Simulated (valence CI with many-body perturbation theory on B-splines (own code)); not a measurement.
Results of a calculation; reference values are marked as such.
**A CI+MBPT run for Sg⁵⁵⁺**

Level of theory: configuration interaction combined with many-body perturbation theory (CI+MBPT): five valence electrons over a frozen Dirac-Fock core [Kr] 4d10, radial functions for each j: 7 s, 7 p, 7 d, 7 f, 4 g, 2 h, with the one-electron correlation potential Σ1 (screened to all orders), the two-electron term Σ2, the three-electron term Σ3, Breit, model QED; selected single and double excitations, second order for the rest, scaled by the run's own slope (own B-spline code, finite nucleus).

Command, and the settings that its task file holds:

```sh
python run_cv.py task.json out
```

```
atom Sg  Z=106  mass_number=269  rms_radius_fm=5.9666
core [Kr] 4d10
valence 4f5
avg = 1
basis = M
beyond = 1
breit = 1
cap = 32000
capref = 2200
cscale = 1
de = 0.0
dress = 0
eps = 2e-08
extrap = 1
h = 0.27
hh = 1
l2 = 3
lcore = 6
maxit = 60
n2 = 5
natural = 1
nlev = 190
nno = [4, 4, 4, 5, 3, 2]
nroot = 40
nsp = [3, 3, 3, 2, 1, 0]
pt2 = 1
qed = 1
rpa = 1
s1 = 1
s2 = 1
s3 = 1
screen = 1
tol = 2e-05
whole = 1
```

Problem. Roughly how long does this run take on one core of Intel(R) Xeon(R) Processor @ 2.30GHz, and how much memory?

Solution. 6 min on 1 thread of Intel(R) Xeon(R) Processor @ 2.30GHz, on a shared host, peak memory 1.4 GiB.

Log. The first blocks belong to the next ion, which gives the ionisation energy. Fields: 2J, parity (1 odd), roots, reference size, generating configurations, candidates as configurations/state functions, variational space P, stored matrix elements, Davidson steps; e2 is the range of second-order energies in hartree. The first line gives the box (bohr), its intervals, the orbitals and the steps of their self-consistent field. Window is the range of levels sought, series limit the energy at which the first omitted orbital would enter, core excitation an estimate of the first excitation out of the core, left out the lowest levels not solved, and shifts from estimates the range by which levels moved from their first estimate, all in cm⁻¹.

```
rmax 2.7 intervals 56 orbitals 61 references ['4f5', '4f4 5s', '4f4 5p', '4f4 5d', '4f3 5s2'] scf 4 t 1.6
2J=8 par=0 roots 2 ref 59 generators 4 cand 2812/33428 P 339/3200 nnz 3.3e+06 it 5
2J=8 par=0 roots 2 ref 59 generators 6 cand 4286/60799 P 1323/14732 nnz 5.4e+07 it 6
   second order: generators 7 cand 4172/64910 e2 -0.00010 -0.00002
2J=4 par=0 roots 2 ref 52 generators 3 cand 2812/26579 P 405/3194 nnz 3.3e+06 it 5
2J=4 par=0 roots 2 ref 52 generators 6 cand 4220/48042 P 1372/12851 nnz 4.2e+07 it 6
   second order: generators 7 cand 4123/50561 e2 -0.00007 -0.00002
2J=0 par=0 roots 2 ref 14 generators 3 cand 2764/6303 P 1349/3199 nnz 2.1e+06 it 4
2J=0 par=0 roots 2 ref 14 generators 4 cand 1425/3118 P 2163/5000 nnz 4.9e+06 it 4
   second order: generators 7 cand 4122/13007 e2 -0.00002 -0.00001
reference levels 1994, estimated 198, window 1300266 1/cm; series limit 15674631, core excitation 3156336
2J=5 par=1 roots 27 ref 114 generators 6 cand 3650/94134 P 197/6371 nnz 1e+07 it 9
2J=5 par=1 roots 27 ref 114 generators 6 cand 3559/90368 P 851/25286 nnz 1.3e+08 it 8
   second order: generators 7 cand 4705/198747 e2 -0.00304 -0.00156
2J=7 par=1 roots 30 ref 125 generators 5 cand 3650/108044 P 162/6382 nnz 1.1e+07 it 7
2J=7 par=1 roots 30 ref 125 generators 5 cand 3579/104219 P 623/24243 nnz 1.3e+08 it 8
   second order: generators 7 cand 6659/393897 e2 -0.00401 -0.00247
2J=3 par=1 roots 21 ref 88 generators 5 cand 3637/69375 P 253/6387 nnz 9.3e+06 it 6
2J=3 par=1 roots 21 ref 88 generators 5 cand 3502/65561 P 1197/26616 nnz 1.4e+08 it 8
   second order: generators 5 cand 2558/45332 e2 -0.00154 -0.00100
2J=1 par=1 roots 10 ref 47 generators 4 cand 3549/35833 P 446/6398 nnz 9.3e+06 it 5
2J=1 par=1 roots 10 ref 47 generators 4 cand 3278/31971 P 2391/26523 nnz 1.3e+08 it 6
   second order: generators 4 cand 1333/11846 e2 -0.00012 -0.00008
2J=15 par=1 roots 16 ref 59 generators 5 cand 3468/71534 P 187/6393 nnz 1.1e+07 it 5
2J=15 par=1 roots 16 ref 59 generators 5 cand 3380/67659 P 928/24648 nnz 1.3e+08 it 7
   second order: generators 5 cand 2639/49404 e2 -0.00214 -0.00137
2J=9 par=1 roots 29 ref 121 generators 5 cand 3672/110643 P 157/6392 nnz 1.1e+07 it 8
2J=9 par=1 roots 29 ref 121 generators 5 cand 3598/106784 P 579/23823 nnz 1.2e+08 it 8
   second order: generators 5 cand 3176/89353 e2 -0.00418 -0.00264
2J=11 par=1 roots 26 ref 106 generators 5 cand 3650/103471 P 148/6376 nnz 1.1e+07 it 7
...
2J=19 par=1 roots 5 ref 20 generators 3 cand 2835/32368 P 1662/24391 nnz 1.3e+08 it 6
   second order: generators 3 cand 1448/14342 e2 -0.00023 -0.00013
2J=21 par=1 roots 3 ref 9 generators 3 cand 2518/22556 P 435/6397 nnz 1e+07 it 4
2J=21 par=1 roots 3 ref 9 generators 3 cand 2245/18644 P 1953/21152 nnz 1e+08 it 5
   second order: generators 3 cand 727/3889 e2 -0.00002 -0.00002
2J=23 par=1 roots 1 ref 3 generators 1 cand 1785/12186 P 721/6346 nnz 1.2e+07 it 4
2J=23 par=1 roots 1 ref 3 generators 1 cand 1276/8337 P 1310/10562 nnz 2.9e+07 it 4
   second order: generators 1 cand 687/4121 e2 -0.00003 -0.00003
left out: unestimated 4786274, estimated 1451222, shifts from estimates 0 to 192
operators 5.9
```

The Davidson iterations converged.

No measured spectrum was set against this ion. As an estimate, large intervals hold to a few tenths of a per cent, small ones and those within an open d or f shell to about a per cent. Among the levels kept, up to 920 cm⁻¹ of a level comes from second order outside the variational space, and about a tenth of that is noise between levels of different J, which matters for small intervals. Only levels of the ground parity were solved; by the run's estimate the other parity begins above the list, which can be wrong where configurations are misplaced. The start configuration was taken from a lighter ion of the sequence.

- Valence energy: -634.7432 hartree
- Ionisation energy: 3262.9 eV
- Reference configurations for the orbitals: 4f5, 4f4 5s, 4f4 5p, 4f4 5d, 4f3 5s2
- Radial orbitals: 61
- Box radius: 2.667 bohr
- Largest variational space: 26616
- Lowest levels: (4f5/2^5) J=5/2 0, (4f5/2^4 4f7/2) J=7/2 [a] 216420, (4f5/2^4 4f7/2) J=5/2 [a] 229580, (4f5/2^4 4f7/2) J=3/2 [a] 237760, (4f5/2^4 4f7/2) J=1/2 256750, (4f5/2^4 4f7/2) J=15/2 262620, (4f5/2^4 4f7/2) J=9/2 [a] 272600, (4f5/2^4 4f7/2) J=11/2 [a] 285520, (4f5/2^4 4f7/2) J=13/2 291660, (4f5/2^4 4f7/2) J=7/2 [b] 309170, (4f5/2^4 4f7/2) J=9/2 [b] 333850, (4f5/2^4 4f7/2) J=5/2 [b] 351670, (4f5/2^4 4f7/2) J=11/2 [b] 364360, (4f5/2^4 4f7/2) J=3/2 [b] 373220 cm⁻¹

Levels are named by their leading jj configuration (3d3/2^4 stands for four electrons in 3d with j = 3/2), which in mixed levels can hold well under half, so a name can repeat and another be missing. Letters in brackets count levels of one name in rising energy.
